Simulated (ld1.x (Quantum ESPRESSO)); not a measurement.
## actinium (Ac): TM pseudisation with PBE, fully relativistic reference atom.

ld1.x (Quantum ESPRESSO) 7.5 input, shortened:

```
&input
   title='Ac', zed=89., rel=2, dft='PBE', iswitch=3,
   config='[Rn] 5f-2 6d1 7s2 7p0', rel_dist='average'
 /
 &inputp
   pseudotype=2, tm=.true., lloc=2,
   nlcc=.true., new_core_ps=.true., rcore=1.05
 /
4
6S  1  0   2.00   0.00  1.90  1.90  0.0
6P  2  1   6.00   0.00  2.50  2.50  0.0
5F  4  3  -2.00   0.45  2.75  2.75  0.0
6D  3  2   1.00   0.00  2.85  2.85  0.0
 &test
   configts(1)='6s2 6p6 6d1 7s2 7p0'
 /
```

Open shells are filled in proportion to 2j + 1 (rel_dist='average').

Occupied shells without a wave of their own: 7s. They enter only through the test configuration that unscreens the potential, and ld1.x also counts them in the model core charge.

All-electron outer shells of the reference configuration (PBE, scalar-relativistic, ld1.x):

| shell | level (eV) | outermost node (bohr) | outermost maximum (bohr) |
| --- | --- | --- | --- |
| 5p | -175.13 | 0.43 | 0.75 |
| 5d | -80.13 | 0.45 | 0.86 |
| 6s | -40.59 | 0.84 | 1.45 |
| 6p | -20.12 | 0.95 | 1.75 |
| 7s | -3.94 | 1.90 | 3.76 |
| 6d | -2.25 | 1.17 | 2.65 |
| 7p | -1.18 | 2.40 | 5.20 |

Calculated quality:

```
Cutoffs needed           : 40 Ry and 70 Ry (the cutoffs (Ry, on a coarse ladder) from which the occupation-weighted sum of valence levels, in a spherical-Bessel basis at the reference potential, stays within 10 and 1 mRy of its value at 400 Ry)
Ghost test               : no extra level below or beside the all-electron valence levels (s, p1/2, p3/2, f5/2, f7/2, d3/2, d5/2 tested) (spherical-Bessel basis up to 400 Ry, 20 bohr box)
Largest excitation error : -2401 meV (all-electron minus pseudo) for 6s2 6p6 6d0 7s0 7p0, out of 7 test configurations
```

The potential misses its own reference levels by up to 0.3 eV. ld1.x takes every shell without a wave as core, so the model core holds the 7s electrons as well and exchange and correlation see them twice. This cancels in the reference configuration, but the file is broken for other ones, and its errors say nothing about a proper core correction.

Generation and tests took about 3.4 s on one core of a shared server CPU.
